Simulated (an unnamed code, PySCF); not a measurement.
H2MgSe, singlet, geometry from GFN2-xTB (such geometries of metal compounds can be far from the true shape). Base run: CASSCF(4,3)/STO-3G (PySCF).

Here is a job for PySCF.
```python
from pyscf import gto, scf, mcscf
import numpy

mol = gto.Mole()
mol.atom = '''
    Mg   -0.909949   -0.842144   -1.176647
    H    -1.793675   -1.292687   -2.414727
    Se    0.352053    0.356001    0.447402
    H     0.743278   -0.705629    1.322824
'''
mol.basis = 'sto-3g'
mol.charge = 0
mol.spin = 0
mol.verbose = 4
mol.build()

mf = scf.RHF(mol)
mf.kernel()
mc = mcscf.CASSCF(mf, 3, 4)
mc.fix_spin_(ss=0.0)
mc.kernel()
occ = numpy.linalg.eigvalsh(mc.fcisolver.make_rdm1(mc.ci, mc.ncas, mc.nelecas))[::-1]
ss = mc.fcisolver.spin_square(mc.ci, mc.ncas, mc.nelecas)[0]
print('natural occupations', occ.round(4), ' <S^2>', round(ss, 4))
```

Programs used: unnamed code, PySCF; a row that names a program was run with it.

Variants of this job, named by their change:

```csv
change,ΔE vs base (kcal/mol),natural occupations,<S^2> of the state
base,0.000,2.00 1.99 0.01,0.00
"active space = 2 electrons, 4 orbitals",-7.08,1.97 0.03 0.00 0.00,0.00
state_average = 2 states,[?],-,-
"active space = 6 electrons, 6 orbitals",-13.34,2.00 1.99 1.97 0.03 0.01 0.00,0.00
start = MP2 natural orbitals,-6.96,2.00 1.97 0.03,0.00
fix_spin_ = off,0.000,2.00 1.99 0.01,0.00
code = unnamed,-7.58,-,-
orbitals = fixed (CASCI); correction = SC-NEVPT2,[?],[?],0.00
"code = unnamed; correction = SC-NEVPT2, all electrons",[?],-,-
solver = newton,-0.089,2.00 1.99 0.01,0.00
conv_tol = 1e-5,0.003,2.00 1.99 0.01,0.00
```

Q: What belongs in the gaps?

A: 
- state_average = 2 states, ΔE vs base (kcal/mol): 3.34
- orbitals = fixed (CASCI); correction = SC-NEVPT2, ΔE vs base (kcal/mol): -28.27
- orbitals = fixed (CASCI); correction = SC-NEVPT2, natural occupations: 2.00 2.00 0.00
- code = unnamed; correction = SC-NEVPT2, all electrons, ΔE vs base (kcal/mol): -31.52

Active orbitals are taken around the Fermi level unless the row says otherwise; CASSCF can end in different local minima, and two programs can end on different orbitals. State-averaged rows give the lowest state.
